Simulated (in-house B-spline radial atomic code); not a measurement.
Ionisation energies with and without relativity, with size and susceptibility from the Dirac run. Dirac energy differences include first-order Breit, QED and recoil terms. NIST's values go from ground level to ground level; the uncertainty of those that are theory runs from under 0.1 % in few-electron ions to several per cent in heavy many-electron ones. Computed with a radial B-spline atomic code at the basis-set limit: non-relativistic Hartree-Fock and Dirac-Hartree-Fock, averages of the configuration (point nuclei without relativity, finite nuclei with it).

For ions that NIST doesn't list, the configuration is carried over from the isoelectronic series.

```csv
ion,configuration,configuration after,ionisation non-relativistic (eV),ionisation Dirac Breit and QED (eV),tabulated value (eV),radius at density 0.001 (bohr),diamagnetic susceptibility (10⁻⁶ cm³/mol)
Ca2+,[Ne] 3s2 3p6,[Ne] 3s2 3p5,49.91,49.91,50.91316,2.976,-12.174
Se2+,[Ar] 3d10 4s2 4p2,[Ar] 3d10 4s2 4p1,30.16,30.20,31.697,3.604,-19.161
Rh2+,[Kr] 4d7,[Kr] 4d6,31.18,30.70,31.06,3.38,-24.129
Sm2+,[Xe] 4f6,[Xe] 4f5,?,?,?,?,?
Tb2+,[Xe] 4f9,[Xe] 4f8,24.75,20.59,21.82,3.391,-30.38
Tm2+,[Xe] 4f13,[Xe] 4f12,?,?,?,?,?
Ta2+,[Xe] 4f14 5d3,[Xe] 4f14 5d2,23.22,22.34,23.1,3.74,-32.55
Re2+,[Xe] 4f14 5d5,[Xe] 4f14 5d4,26.57,25.59,27,3.682,-33.298
Ir2+,[Xe] 4f14 5d7,[Xe] 4f14 5d6,29.93,28.83,28,3.577,-33.373
U2+,[Rn] 5f4,[Rn] 5f3,21.99,16.23,19.8,3.834,-46.076
Fl2+,[Rn] 5f14 6d10 7s2,[Rn] 5f14 6d10 7s1,?,?,-,?,?
Ts2+,[Rn] 5f14 6d10 7s2 7p3,[Rn] 5f14 6d10 7s2 7p2,24.19,26.16,-,4.23,-57.264
```

Problem. Fill in the row of Sm2+.

Solution. ionisation non-relativistic (eV): 23.34; ionisation Dirac Breit and QED (eV): 19.68; tabulated value (eV): 23.55; radius at density 0.001 (bohr): 3.498; diamagnetic susceptibility (10⁻⁶ cm³/mol): -31.972.

Problem. Fill in the row of Tm2+.

Solution. ionisation non-relativistic (eV): 25.91; ionisation Dirac Breit and QED (eV): 21.00; tabulated value (eV): 23.66; radius at density 0.001 (bohr): 3.27; diamagnetic susceptibility (10⁻⁶ cm³/mol): -28.475.

Problem. Fill in the row of Fl2+.

Solution. ionisation non-relativistic (eV): 23.68; ionisation Dirac Breit and QED (eV): 33.60; radius at density 0.001 (bohr): 3.719; diamagnetic susceptibility (10⁻⁶ cm³/mol): -49.193.

Run times: 48 timed runs behind this needed 0.03 to 2.4 s of wall time each (median 0.44 s), on one thread (processor not recorded).
